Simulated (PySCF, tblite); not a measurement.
Isomers of C4H5FO2. Calculated harmonic vibrations of the isolated species, GFN2-xTB (tblite), most abundant isotopes, no scaling. Errors from tens to a few hundred cm⁻¹ against measured bands are possible. One conformer each.

Electronic energies: PBE0/pcSseg-1 single points on the GFN2-xTB geometries (PySCF, gas phase).

```json
{"SMILES": "O=C1CO[C@@H](F)C1", "electronic energy, lowest = 0 (kJ/mol)": "0.0"}
{"SMILES": "CO/C=C\\C(=O)F", "electronic energy, lowest = 0 (kJ/mol)": "37.7"}
{"SMILES": "CC(=C=O)OCF", "electronic energy, lowest = 0 (kJ/mol)": "169.1"}
```

Q: How do GFN2-xTB zero-point energies change the relative energies?

A: 
```tsv
SMILES	ZPE (kJ/mol)	of it from modes above 1550 cm⁻¹	electronic (kJ/mol)	with ZPE, lowest = 0 (kJ/mol)	lowest mode (cm⁻¹)	rings
O=C1CO[C@@H](F)C1	226.1	99.8	0.0	0.0	86	1
CO/C=C\C(=O)F	220.8	110.9	37.7	32.5	44	0
CC(=C=O)OCF	219.1	102.0	169.1	162.1	43	0
```

The zero-point energies span 7.0 kJ/mol, from `CC(=C=O)OCF` to `O=C1CO[C@@H](F)C1`. The order is unchanged.

Q: And how do the electronic energies of GFN2-xTB itself compare?

A: `O=C1CO[C@@H](F)C1` 0.0; `CO/C=C\C(=O)F` 75.1; `CC(=C=O)OCF` 144.1 kJ/mol, lowest = 0. Against the energies above, taken from the same isomer `O=C1CO[C@@H](F)C1`, the largest difference is 37.4 kJ/mol.

Q: What do entropy and thermal enthalpy add at 298.15 K and 1 bar (rigid rotor, harmonic oscillator, one conformer each)?

A: 
| SMILES | point group | symmetry number | S (J/(mol K)) | H − H(0) (kJ/mol) | ZPE + H − H(0) − TS (kJ/mol) |
| --- | --- | --- | --- | --- | --- |
| O=C1CO[C@@H](F)C1 | C1 | 1 | 328.8 | 18.39 | 146.4 |
| CO/C=C\C(=O)F | Cs | 1 | 369.5 | 22.77 | 133.4 |
| CC(=C=O)OCF | Cs | 1 | 384.2 | 24.56 | 129.1 |

Wall time of the runs with 12 atoms in the input: PBE0/pcSseg-1 NMR shielding in PySCF (3 runs), 12 to 14 s each. They ran on one thread of Arm Neoverse V1 or Arm Neoverse V2. The times give a sense of scale. The hosts were shared, so the times are rough.
